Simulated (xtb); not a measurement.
AsF₂ (SMILES F[As]F), doublet, at a GFN2-xTB geometry. GBSA for chloroform is requested, but the run reports a solvation energy of zero, so its results shouldn't be read as showing a solvent effect.

The xtb input:
```
$ xtb mol.xyz --gfn 0 --uhf 1 --gbsa chcl3 --json

# file mol.xyz
3

F     -1.22363536    -0.84799539     0.05148653
As    -0.02211217     0.42725140    -0.01934179
F      1.30471333    -0.71859307     0.01943336
```

Question: What total energy does GFN0-xTB with GBSA(chcl3) run with xtb give?

Answer: -10.2189 Eh

Question: Give the partial charges in atom order at the level GFN0-xTB with GBSA(chcl3).

Answer: F1 -0.12, As2 0.23, F3 -0.12
